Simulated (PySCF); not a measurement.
How methods differ on the ionisation energy of Cm²⁺

Cm²⁺ [Rn] 5f8 (7F) → Cm³⁺ [Rn] 5f7 (8S), as a difference of total energies. All numbers are calculated (PySCF 2.14, the spin-free X2C one-electron Hamiltonian (Gaussian nucleus), in ANO-RCC-VTZP (9s8p6d4f2g1h, 120 functions)). Correlated levels: valence: [Xe] 4f14 5d10 frozen; valence and next inner shell: [Kr] 4d10 4f14 frozen. The calculations carry no spin-orbit coupling.

```tsv
method	ionisation energy (eV)
UHF	17.004
LDA	21.507
PBE	21.282
PBE0	20.557
r2SCAN	20.741
MP2 (valence)	20.324
SCS-MP2 (valence)	20.349
MP2 (valence and next inner shell)	20.425
SCS-MP2 (valence and next inner shell)	20.203
```

How much does correlation contribute at MP2 (valence and next inner shell)?

20.425 − (17.004) = 3.421 eV, measured against UHF.

A first-order spin-orbit estimate (lowest level to lowest level, LS coupling) adds 0.589 eV.

Errors of the correlated levels include the incompleteness of this basis and the frozen core.

For comparison: 20.1 ± 0.4 eV (semi-empirical (NIST evaluation); NIST Atomic Spectra Database, ionization energies).
